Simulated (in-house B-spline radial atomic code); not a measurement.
Ionising Th³¹⁺ with different functionals

Computed with an all-electron radial atomic-structure program (B-spline basis): scalar-relativistic (spin-free X2C) Hamiltonian, Fermi nucleus of rms radius 5.7848 fm, spin-polarised at highest spin, spherical fractional occupations for the functionals. The ionisation energy is the difference of two self-consistent energies, [Kr] 4d10 4f13 → [Kr] 4d10 4f12, without Breit or QED terms; ε is the level of the shell that loses the electron (its least bound occupied spin orbital). There is no spin-orbit coupling in this Hamiltonian.

Hybrids are left out here: with spherical fractional occupations of an open shell their exact exchange keeps a self-interaction that integer-occupation calculations don't have.

```csv
method,rung,ΔSCF (eV),-ε(4f) (eV)
LDA VWN5,LDA,?,?
AM05,GGA,?,?
PBEsol,GGA,1216.99,1186.84
RPBE,GGA,1216.98,1186.84
TPSS,meta-GGA,1216.58,1186.49
```

What does LDA VWN5 give?

ΔSCF 1217.41 eV, and -ε(4f) = 1187.26 eV.

What does AM05 give?

ΔSCF 1217.12 eV, and -ε(4f) = 1186.97 eV.

How do they compare with the NIST value?

NIST lists 1160 eV ± 60 (tabulated theory, ground level to ground level). Errors run from +56.58 to +57.41 eV; all lie within about twice that uncertainty, so the table can't rank the methods.

Run times: 5 timed runs behind this took 0.31 to 0.61 s of wall time each (median 0.36 s), on one thread (processor not recorded).
